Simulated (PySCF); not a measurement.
# Electronic absorption of Si(GeH3)Me3

Species: Si(GeH3)Me3, C3H12GeSi.
SMILES: `C[Si](C)(C)[GeH3]`

Theory: PySCF 2.14.0, density-fitted response routines, TDDFT CAM-B3LYP/def2-SVPD, vertical, gas phase, core orbitals frozen in the response. Isolated species at its PBE0-D3(BJ)/def2-SVP geometry, gas phase. The CAM-B3LYP/def2-SVPD calculation is non-relativistic and has no spin–orbit coupling, an omission that weighs most on germanium.

Problem. Predict the UV-vis stick spectrum at this level.

Solution. 

```csv
state,E (eV),ν̃ (cm⁻¹),f,|μ| (D),"main configurations (H = HOMO, L = LUMO)"
S1,6.95,56020,0.081,1.75,H→L (95%)
S2,7.27,58640,0.045,1.28,"H→L+2 (73%), H→L+3 (13%)"
S3,7.27,58650,0.045,1.28,"H→L+3 (73%), H→L+2 (13%)"
S4,7.78,62770,0.316,3.27,H→L+1 (93%)
S5,8.18,65940,0.117,1.94,H-2/H-1→L (≥74%)
S6,8.18,65950,0.117,1.94,H-2/H-1→L (≥74%)
S7,8.35,67330,0.354,3.34,H→L+4 (89%)
S8,8.41,67810,0.0005,0.12,"H→L+5 (51%), H→L+8 (18%), H→L+6 (13%)"
S9,8.41,67820,0.0002,0.07,"H→L+6 (51%), H→L+7 (18%), H→L+5 (13%)"
S10,8.57,69160,0.029,0.95,"H-3→L (41%), H-2/H-1→L+3 (≥8%)"
S11,8.58,69190,0.028,0.93,H-4→L (40%)
S12,8.61,69440,0.0009,0.17,"H-2/H-1→L+2 (≥36%), H-2/H-1→L+3 (≥22%)"
S13,8.68,69990,0.115,1.87,"H-2/H-1→L+3 (≥47%), H-2/H-1→L+2 (≥29%)"
S14,8.78,70790,0.116,1.87,"H-2/H-1→L+1 (≥24%), H-2/H-1→L+2 (≥22%), H-2/H-1→L+3 (≥19%)"
S15,8.78,70830,0.113,1.84,"H-2/H-1→L+3 (≥23%), H-2/H-1→L+2 (≥22%), H-2/H-1→L+1 (≥19%)"
```

Triplets (Tamm–Dancoff): T1 6.52 eV, H→L+2 (71%), H→L+8 (9%), H→L+5 (9%); T2 6.52 eV, H→L+3 (71%), H→L+6 (9%), H→L+7 (9%); T3 6.70 eV, H→L (77%), H→L+1 (13%); T4 6.96 eV, H→L+1 (47%), H→L+4 (31%), H→L (12%).

The lowest singlet lies at 6.95 eV (179 nm, vacuum ultraviolet) and is of moderate strength; its leading configuration is HOMO→LUMO (95%). The most intense listed level is S7 at 8.35 eV (149 nm, f = 0.354), 1.40 eV above S1. S2/S3, S5/S6, S8/S9, S10/S11 and S14/S15 lie within about 0.01 eV of each other in each set. Löwdin shares by element: HOMO germanium 34%, silicon 25%, carbon 13% or more (atoms not listed hold the other 28%); LUMO germanium 29%, carbon 13% or more, silicon 8% (atoms not listed hold the other 50%). Orbital energies (eV): HOMO-3 -10.69, HOMO-2 -10.03, HOMO-1 -10.03, HOMO -8.75, LUMO 0.91, LUMO+1 1.57, LUMO+2 1.62. The listed states span 1.84 eV, and the widest gap between neighbours is 0.51 eV (S3 to S4). Of the 15 states listed, 12 reach f = 0.01 and 2 stay under 0.0005. Orbitals of the list HOMO-3 to LUMO+2 that lie within 0.01 eV of each other are written together with a slash and their weights summed (≥ marks a lower bound); for degenerate orbitals outside that list single weights are arbitrary. Only the lowest 15 singlets were computed, as vertical energies without vibronic structure.

Cost: the TDDFT CAM-B3LYP/def2-SVPD run behind this (17 atoms in its input) took 2.6 min on one thread of Intel Xeon at 2.5 GHz, with a peak memory of 1.1 GiB. The host was shared, so the time is rough.
